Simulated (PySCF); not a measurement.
In2(mu-Cl)2(Me)4 (C₄H₁₂Cl₂In₂), SMILES [Cl][In]([CH3])[CH3].[CH3][In]([CH3])[Cl] (of the two monomers; the molecule is their bridged dimer), neutral, multiplicity 1. Atoms are numbered in the order given.

```xyz
20

In     1.8642    -0.0372     0.0422
In    -1.8644     0.0371     0.0232
Cl     0.0382     1.7909    -0.2435
C      2.1604    -0.0699     2.1643
H      2.2620    -1.1095     2.5065
H      1.2802     0.3835     2.6406
H      3.0579     0.4952     2.4521
C      2.8421    -0.0374    -1.8626
H      3.8377    -0.4991    -1.8057
H      2.9411     0.9975    -2.2194
H      2.2175    -0.6032    -2.5675
Cl    -0.0359    -1.7902    -0.2493
C     -2.1824     0.0638     2.1423
H     -3.0929    -0.4863     2.4184
H     -2.2684     1.1035     2.4885
H     -1.3154    -0.4078     2.6251
C     -2.8227     0.0426    -1.8912
H     -3.0248    -0.9919    -2.2030
H     -2.1402     0.5105    -2.6138
H     -3.7668     0.6045    -1.8656
```
Charge 0, spin multiplicity 1.

Coordinates come from a PBE0-D3(BJ)/def2-SVP optimisation. The isomer is the one that the SMILES or the coordinates give; other isomers of the formula were not compared. The def2 effective core potentials stand for the cores of In; spin–orbit coupling is left out.

All values below come from PBE/def2-SVP run with PySCF.

Atomic charges (e):

```json
[
 {"atom": "In1", "Mulliken": "0.45", "Löwdin": "…"},
 {"atom": "In2", "Mulliken": "0.45", "Löwdin": "…"},
 {"atom": "Cl3", "Mulliken": "-0.30", "Löwdin": "…"},
 {"atom": "C4", "Mulliken": "-0.27", "Löwdin": "…"},
 {"atom": "H5", "Mulliken": "0.07", "Löwdin": "…"},
 {"atom": "H6", "Mulliken": "0.07", "Löwdin": "…"},
 {"atom": "H7", "Mulliken": "0.06", "Löwdin": "…"},
 {"atom": "C8", "Mulliken": "-0.27", "Löwdin": "…"},
 {"atom": "H9", "Mulliken": "0.06", "Löwdin": "…"},
 {"atom": "H10", "Mulliken": "0.07", "Löwdin": "…"},
 {"atom": "H11", "Mulliken": "0.07", "Löwdin": "…"},
 {"atom": "Cl12", "Mulliken": "-0.30", "Löwdin": "…"},
 {"atom": "C13", "Mulliken": "-0.27", "Löwdin": "…"},
 {"atom": "H14", "Mulliken": "0.06", "Löwdin": "…"},
 {"atom": "H15", "Mulliken": "0.07", "Löwdin": "…"},
 {"atom": "H16", "Mulliken": "0.07", "Löwdin": "…"},
 {"atom": "C17", "Mulliken": "-0.27", "Löwdin": "…"},
 {"atom": "H18", "Mulliken": "0.07", "Löwdin": "…"},
 {"atom": "H19", "Mulliken": "0.07", "Löwdin": "…"},
 {"atom": "H20", "Mulliken": "0.06", "Löwdin": "…"}
]
```

Question: Complete the blanks. (Estimate from the structure and the level; the computed values follow.)

Answer: 
- In1, Löwdin: 0.22
- In2, Löwdin: 0.22
- Cl3, Löwdin: 0.01
- C4, Löwdin: -0.25
- H5, Löwdin: 0.05
- H6, Löwdin: 0.05
- H7, Löwdin: 0.04
- C8, Löwdin: -0.25
- H9, Löwdin: 0.04
- H10, Löwdin: 0.05
- H11, Löwdin: 0.05
- Cl12, Löwdin: 0.01
- C13, Löwdin: -0.25
- H14, Löwdin: 0.04
- H15, Löwdin: 0.05
- H16, Löwdin: 0.05
- C17, Löwdin: -0.25
- H18, Löwdin: 0.05
- H19, Löwdin: 0.05
- H20, Löwdin: 0.04
